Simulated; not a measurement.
`O[Si](F)([AlH2])CCl`, relaxed with RKS PBE0-D4/def2-TZVP from a PBE-D4/def2-SVP geometry. The force threshold is 0.005 eV/Å; the program also tests the step.

Charge 0, multiplicity 1.

Start:

```xyz
11

O     0.551   -0.326   -2.162
Si    0.343    0.393   -0.662
F     1.387    1.674   -0.583
Al   -1.898    0.676    0.317
C     0.959   -0.782    0.769
Cl   -0.384   -0.607    2.027
H     1.455   -0.311   -2.529
H    -2.265    2.034    1.083
H    -3.028   -0.400   -0.050
H     1.897   -0.493    1.282
H     0.985   -1.858    0.508
```

```tsv
step	energy (eV)	largest force (eV/Å)	largest move (Å)
1	-32869.5643	1.177	0.000
2	-32869.6250	0.702	0.048
3	-32869.6446	0.143	0.031
4	-32869.6470	0.059	0.014
5	-32869.6471	0.156	0.027
6	-32869.6481	0.022	0.014
7	-32869.6483	0.007	0.010
8	-32869.6483	0.005	0.005
```

End:

```xyz
11

O     0.572   -0.323   -2.118
Si    0.355    0.389   -0.658
F     1.385    1.628   -0.586
Al   -1.883    0.673    0.316
C     0.943   -0.775    0.761
Cl   -0.382   -0.575    1.990
H     1.439   -0.283   -2.529
H    -2.262    2.012    1.079
H    -2.990   -0.413   -0.027
H     1.869   -0.499    1.265
H     0.955   -1.833    0.505
```

Run time 40 s (4 threads of a server CPU on a shared host); peak host memory 0.79 GiB.

Hardware used for the timed runs behind this: 4 threads of Arm Neoverse V1 (where recorded). Some machines were shared with other jobs. The program was a development build.
